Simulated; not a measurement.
The cobalt ion Co17+, configuration [Ne].

All-electron calculation, non-relativistic Kohn-Sham, PBE, spin-polarised, spherical densities, point nucleus. Program: a radial shooting solver on a logarithmic mesh with Libxc functionals.

Energy parts (Ry):
part                       energy
total                 -2473.82616
kinetic                2473.00649
electron-nucleus      -5356.87421
Hartree                 494.02594
exchange-correlation    -83.98438

Orbitals (lengths in bohr, moments of r in powers of bohr; <r^-3> diverges for s and p1/2; r(max) is where P^2 peaks):
orbital  occ.  eigenvalue (Ry)     <r^2>   r(max)  <r^-3>
1s          2        -597.4383  0.004335  0.03749       -
2s          2        -107.2682   0.07591   0.2143       -
2p          6        -99.16708   0.05977   0.1714   547.2

The highest occupied level is 2p at -1349.2 eV. The electron density at the nucleus is 1.326e+04 e/bohr^3. The density falls to 0.001 e/bohr^3 at r = 0.86 bohr.

Run on one thread of a shared host, so times are rough (Arm Neoverse N1): 0.09 s of CPU time, 0.09 s wall, 13 iterations on 2476 mesh points.
